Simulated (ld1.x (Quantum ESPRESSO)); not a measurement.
Results of a calculation; reference values are marked as such.
## Hardness and transferability of assorted potentials

Generated with ld1.x 7.5 (TM, RRKJ, ultrasoft, PAW), atompaw 4.2 or ONCVPSP 4.0.1. The cutoff is in Ry: for ld1.x and atompaw files where the sum of valence levels is converged to 10 mRy in a Bessel basis, for ONCV files where the hardest occupied wave has 1 mHa per electron of residual kinetic energy. The error is the largest all-electron minus pseudo excitation energy over each file’s own four to seven test configurations (ionisations up to +4, promotions, holes and added fractions of an electron), all of which were solved. The labels leave out finer settings (local radius, basis sizes, second energies), which also bear on the numbers. Spin-polarised tests are not counted. The rows are a selection from randomly drawn settings: files with unsolved tests, undetermined cutoffs or missed reference levels are left out.

```tsv
element	potential	cutoff (Ry)	largest error (meV)	bound ghosts
N	RRKJ, PBEsol, non-relativistic, rc 0.80/1.25 (sp), local smoothed, core correction no, reference 2s1 2p4	70	+925	none
Br	TM semilocal, LDA (PZ), scalar-relativistic, rc 1.25/1.65/1.50 (spd), local s, core correction yes, reference 4s2 4p5	50	-38	none
I	TM, PBEsol, scalar-relativistic, rc 1.30/2.05/1.20 (spd), local s, core correction yes, reference 4d10 5s2 5p4.5	140	-308	none
Gd	RRKJ, LDA (PZ), scalar-relativistic, rc 1.90/2.20/3.45/1.30 (spdf), local s, core correction yes, reference 4f7 5s2 5p6 5d1 6s0 6p0	160	+2461	none
Dy	PAW, PBE, scalar-relativistic, rc 1.70/2.20/2.05/1.25 (spdf), local smoothed, core correction yes, reference 4f10 5s2 5p6 5d0 6s1 6p0	120	-27	none
Ra	TM semilocal, PBEsol, scalar-relativistic, rc 3.35/3.75/4.20/4.45 (spdf), local d, core correction no, reference 6d0 7s1.5 7p0	6	+260	none
```

Question: Fill in the row for Mg: ultrasoft, PBE, scalar-relativistic, rc 1.06/1.24/1.36 (spd), local smoothed, core correction yes, reference 2s2 2p6 3s1 3p0.

Answer: cutoff 55 Ry, largest error +463 meV, bound ghosts: none.

Time and hardware: 7 timed runs behind this took 1.1 to 5.4 s of wall time each (median 1.7 s), on one thread (processor not recorded).
